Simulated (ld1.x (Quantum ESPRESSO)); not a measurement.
## Plane-wave convergence, PAW potential for zinc

ld1.x (Quantum ESPRESSO) 7.5 input, shortened:

```
&input
   title='Zn', zed=30., rel=1, dft='PBE', iswitch=3,
   config='[Ar] 3d10 4s2 4p0'
 /
 &inputp
   pseudotype=3, lpaw=.true., tm=.true., lloc=-1, rcloc=2.05,
   nlcc=.true., new_core_ps=.true., rcore=1.05,
   which_augfun='BESSEL', rmatch_augfun=0.60
 /
6
4S  1  0   2.00   0.00  2.00  2.45  0.0
4S  1  0   0.00   0.25  2.00  2.45  0.0
4P  2  1   0.00   0.00  2.45  3.20  0.0
4P  2  1   0.00   3.40  2.45  3.20  0.0
3D  3  2  10.00   0.00  0.80  1.10  0.0
3D  3  2   0.00   0.05  0.80  1.10  0.0
 &test
   configts(1)='3d10 4s2 4p0'
 /
```

The pseudo-atom Hamiltonian at the reference potential is diagonalised in spherical Bessel functions j_l(qr) that vanish at 20 bohr, with q² up to the cutoff. All-electron valence levels (Ry): 4s -0.4394, 4p -0.0820, 3d -0.7453.

**Question.** How do the lowest levels (Ry) of each channel move with the cutoff, and are there ghosts?

**Answer.**

| cutoff (Ry) | s #1 | s #2 | p #1 | d #1 | d #2 | f #1 | Σ f·Δε (mRy) |
| --- | --- | --- | --- | --- | --- | --- | --- |
| 8 | -0.4394 | 0.0048 | -0.0820 | 0.0655 | 0.1514 | 0.1145 | 8108.7 |
| 21 | -0.4394 | 0.0048 | -0.0820 | 0.0650 | 0.1477 | 0.1145 | 8103.2 |
| 45 | -0.4394 | 0.0048 | -0.0820 | -0.3899 | 0.0669 | 0.1145 | 3554.3 |
| 80 | -0.4394 | 0.0048 | -0.0820 | -0.7405 | 0.0664 | 0.1145 | 48.8 |
| 140 | -0.4394 | 0.0048 | -0.0820 | -0.7451 | 0.0664 | 0.1145 | 2.5 |
| 260 | -0.4394 | 0.0048 | -0.0820 | -0.7453 | 0.0664 | 0.1145 | 0.3 |
| 400 | -0.4394 | 0.0048 | -0.0820 | -0.7453 | 0.0664 | 0.1145 | 0.0 |

Result: no extra level below or beside the all-electron valence levels (s, p, d, f tested); 10 mRy is reached at 120 Ry and 1 mRy at 200 Ry.

Cost: the calculation behind this took 2.1 s of wall time on one thread (processor not recorded).
